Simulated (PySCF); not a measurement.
Species: C₃H₃BrF₂O.
SMILES: `F[C@@H]1OC[C@@]1(F)Br`

The closed-shell ground state was solved at several levels (PySCF, density fitting, gas phase). Isolated species at its GFN2-xTB geometry, gas phase. Relativistic effects, spin–orbit coupling among them, are left out although an element past zinc is present.

```
                       level  basis functions  HOMO (eV)  LUMO (eV)  gap (eV)  dipole (D)
B3LYP/pcJ-1 (pcSseg-1 on Br)              233      -8.33      -1.00      7.33        1.63
               PBE0/pcSseg-1              158      -8.62      -0.79      7.83        1.60
```

Task: Estimate the row for CAM-B3LYP/def2-SVPD, a basis of 194 functions; the other rows only guide the guess.

Result: HOMO -10.09 eV, LUMO -0.01 eV, gap 10.08 eV, dipole 1.73 D.

Task: Over all these levels, which gives the widest orbital gap and which the narrowest?

Result: CAM-B3LYP/def2-SVPD (range-separated hybrid) has the widest, 10.08 eV, and B3LYP/pcJ-1 (pcSseg-1 on Br) (global hybrid, 20 % exact exchange) the narrowest, 7.33 eV. Functional and basis both differ between the two, so the spread mixes both effects.

Task: How far do the dipole and the HOMO energy spread over the levels?

Result: The dipole runs from 1.60 to 1.73 D (mean 1.66 D) and the HOMO from -10.09 to -8.33 eV.

Run times: 3 timed runs behind this (inputs of 10 atoms) took 35 to 84 s of wall time each, on one thread of Arm Neoverse N1. Among them: PBE0/pcSseg-1 NMR shielding, 35 s; TDDFT CAM-B3LYP/def2-SVPD, 80 s. Each time covers all that its run computed. The hosts were shared, so the times are rough.
